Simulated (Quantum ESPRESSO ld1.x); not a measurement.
Species: Rn V. Configuration: [Hg] 6p2. Method: scalar-relativistic Kohn-Sham, PW91, spin-unpolarised, spherical densities, point nucleus; computed with ld1.x of Quantum ESPRESSO 7.5.

Radial electron density D(r) = 4 pi r^2 rho(r):

r (bohr)   D(r) (e/bohr)
0.0007846          11.22
0.0009134          13.90
0.001055           16.96
0.001228           20.84
0.001418           25.22
0.001651           30.67
0.001907           36.69
0.00222            43.99
0.002564           51.81
0.002984           60.97
0.003447           70.34
0.004012           80.72
0.004634           90.63
0.005395           100.6
0.00623            109.0
0.007253           116.1
0.008376           120.3
0.009751           121.8
0.01126            120.4
0.01311            116.6
0.01514            112.0
0.01763            108.2
0.02036            107.9
0.0237             113.0
0.02737            123.5
0.03186            138.9
0.0368             153.6
0.04284            164.0
0.04947            164.7
0.05759            155.3
0.06651            141.7
0.07743            131.2
0.08943            131.9
0.1041             143.4
0.1202             154.9
0.14               154.3
0.1616             136.8
0.1882             110.0
0.2173             93.32
0.253              94.10
0.2922             104.5
0.3402             107.9
0.3928             94.87
0.4573             70.08
0.5282             48.76
0.6149             36.29
0.7101             31.94
0.8267             28.86
0.9547             24.03
1.111              17.52
1.284              11.97
1.494              7.815
1.726              5.256
2.009              3.369
2.32               2.016
2.701             0.9937
3.119             0.4174
3.632             0.1326
4.194            0.03411
4.882           0.005489
5.639          0.0006551

D(r) has 4 maxima, at r = 0.00975, 0.0464, 0.129, 0.327 bohr, and minima at 0.0192, 0.0826, 0.232 bohr, inside which lie 1.87, 10.94, 30.03 electrons.

Cost: the calculation behind this needed 0.77 s of wall time on one thread (processor not recorded).
